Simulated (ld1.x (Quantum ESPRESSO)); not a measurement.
What one change does to a pseudopotential (plutonium (Pu), TM)

plutonium (Pu), norm-conserving Troullier–Martins (Kleinman–Bylander form), made with ld1.x (Quantum ESPRESSO) 7.5 (LDA (PZ), scalar-relativistic). Core [Xe] 4f14 5d10 6s2, reference 5f6 6p6 6d0 7s2 7p0. Waves: 6p (bound): rc 2.55 bohr; 6d (bound, empty): rc 3.70 bohr; 5f (bound): rc 1.80 bohr; 7s (bound): rc 3.00 bohr. Local part: the s channel. Core correction: a·sin(br)/r model core, default radius (core density twice the valence density).

All-electron outer shells of the reference configuration (LDA (PZ), scalar-relativistic, ld1.x):

```
shell  level (eV)  outermost node (bohr)  outermost maximum (bohr)
   5d     -106.01                   0.41                      0.76
   6s      -49.25                   0.75                      1.29
   6p      -22.54                   0.85                      1.56
   7s       -4.04                   1.69                      3.43
   5f       -2.13                   0.42                      0.99
   6d       -1.49                   1.03                      2.48
   7p       -1.03                   2.18                      5.11
```

Change: wave 7s (bound): rc 3.00 bohr becomes 7s (bound): rc 3.98 bohr.

Cutoffs: the cutoffs (Ry, on a coarse ladder) from which the occupation-weighted sum of valence levels, in a spherical-Bessel basis at the reference potential, stays within 10 and 1 mRy of its value at 400 Ry; they do not see the model core or the augmentation charge, which bear on the density cutoff. Errors are all-electron minus pseudo energies relative to the spin-unpolarised reference configuration.

Q: Predict the effect on cutoff, ghosts and configuration errors.

A: The potential gets neither clearly harder nor softer (100 Ry and 110 Ry → 100 Ry and 110 Ry); of the 9 tests that both files solve, the error grows in 2 and shrinks in 2 by more than 15 % and 0.3 meV (median size 229.5 → 288.4 meV); neither file shows a bound ghost.

| quantity | base | changed |
| --- | --- | --- |
| cutoff, loose | 100 Ry | 100 Ry |
| cutoff, tight | 110 Ry | 110 Ry |
| bound ghosts | none | none |
| error for 5f6 6p6 6d0 7s1 7p0, meV [ΔE 6.58 eV] | -9.7 | -9.5 |
| error for 5f6 6p6 6d0 7s0 7p0, meV [ΔE 18.56 eV] | -45 | -52 |
| error for 5f5 6p6 6d0 7s0 7p0, meV [ΔE 40.46 eV] | -230 | -288 |
| error for 5f6 6p6 6d0.5 7s1.5 7p0, meV [ΔE 1.29 eV] | -1.4 | -0.9 |
| error for 5f6 6p6 6d0 7s0 7p2, meV [ΔE 6.53 eV] | -563 | -567 |
| error for 5f6 6p5 6d0 7s2 7p0, meV [ΔE 27.08 eV] | -129 | -108 |
| error for 5f4 6p6 6d0 7s0 7p0, meV [ΔE 76.36 eV] | -1138 | -1266 |
| error for 5f6 6p6 6d0 7s2 7p0 (spin-polarised), meV [ΔE -4.05 eV] | +612 | +612 |
| error for 5f6 6p6 6d0 7s1 7p0 (spin-polarised), meV [ΔE 2.06 eV] | +581 | +586 |

Cost: of two timed runs behind this, the shorter needed 3.5 s of wall time and the longer 5 s, on one thread (processor not recorded).
